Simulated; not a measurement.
Species: Pa3+. Configuration: [Rn] 7s1 7p1 (not the ground configuration). Calculated with a radial shooting solver on a logarithmic mesh with Libxc functionals: non-relativistic Kohn-Sham, SCAN, spin-polarised, spherical densities, point nucleus; open shells are filled with parallel spins first (spin-orbit coupling, left out, can overturn this in heavy ions); meta-GGA in the generalised Kohn-Sham scheme; relativity is left out, which matters for an element this heavy.

Normalised radial functions P(r) = r R(r), r in bohr:

r         6s down
0.003141   0.0773
0.004326   0.0944
0.005909   0.1088
0.008138   0.1158
0.01112    0.1065
0.01531    0.0701
0.02092    0.0019
0.02881   -0.0929
0.03935   -0.1723
0.05419   -0.1705
0.07404   -0.0338
0.102      0.1837
0.1393     0.2536
0.1918    -0.0018
0.2621    -0.3343
0.3609    -0.2244
0.493      0.3176
0.679      0.5074
0.9276    -0.0895
1.277     -0.8307
1.745     -0.9005
2.403     -0.4680
3.283     -0.1226
4.521     -0.0120
6.177     -0.0004
8.506     0.0000
11.62     0.0000

6s down: eigenvalue -68.431 eV, 5 radial nodes at r = 0.0211, 0.0779, 0.192, 0.415, 0.896 bohr, <r> = 1.64 bohr, 90 % of the charge inside 2.30 bohr.

Timing: the calculation behind this took 1.6 s (wall time) on one thread (processor not recorded).
